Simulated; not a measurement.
Consider the ligand exchange at the Si–F bond: `F[SiH2]O[SiH2]Cl` + HCl → `Cl[SiH2]O[SiH2]Cl` + H–F.

Program: an electronic-structure code. Geometries: PBE0-D4/def2-TZVP. ΔE: electronic, gas phase. CCSD(T)/CBS adds triple-zeta CCSD(T) − MP2 to the extrapolated MP2 energy (def2 sets, frozen cores). This one scheme is used for every species. DFT in def2-TZVPP. Each species was taken in one conformer, which may not be the lowest.

CCSD(T)/CBS gives +43.0 kJ/mol.

Problem. Another level gave +55.5 kJ/mol. Which?
A. BHLYP/def2-TZVPP
B. PBE-D4/def2-TZVPP
C. ωB97X-V/def2-TZVPP
D. PBE0/def2-TZVPP

Solution. A. BHLYP 55.5, PBE0 40.8, PBE-D4 36.7, ωB97X-V 46.0 kJ/mol.

Problem. What do rigid-rotor, harmonic-oscillator terms from PBE0-D4/def2-TZVP frequencies (298.15 K, 1 bar) make of the CCSD(T)/CBS value? (Best estimate.)

Solution. The program gave: ΔZPE = +3.7 kJ/mol, ΔH = +47.3 kJ/mol, ΔS = -8 J/(mol·K), ΔG = +49.8 kJ/mol. Modes under 50 cm⁻¹ make the entropy rough.

Largest T1 diagnostic among the species: 0.011.

At CCSD(T), def2-SVP lies +4.2 kJ/mol from the extrapolated value and def2-TZVPP +4.3 kJ/mol. In def2-TZVPP, CCSD(T) changes the Hartree–Fock value by −12.1 kJ/mol (the triples alone add −2.6 kJ/mol) and MP2 by −17.4 kJ/mol. Leaving LDA and LC-ωPBE aside and taking each functional with its dispersion term where it has one, the values, not all of them listed here, spread over 19.4 kJ/mol, from revPBE-D4 to CAM-B3LYP-D4.

Wall times of runs on species here (2 to 9 atoms): revPBE-D4/def2-TZVPP single point (4 runs), 0.15 to 3.4 s each on 2 to 4 threads; CCSD(T)/def2-SVP single point (4 runs), 0.1 to 6 s each on 2 to 4 threads; LC-wPBE/def2-TZVPP single point, 4.1 s on 4 threads; PBE0-D4/def2-TZVP vibrational analysis (4 runs), 1.2 s to 3.2 min each on 2 to 4 threads. The processor was Arm Neoverse N1 (where recorded). Some hosts were shared with other jobs. The program was a development build.
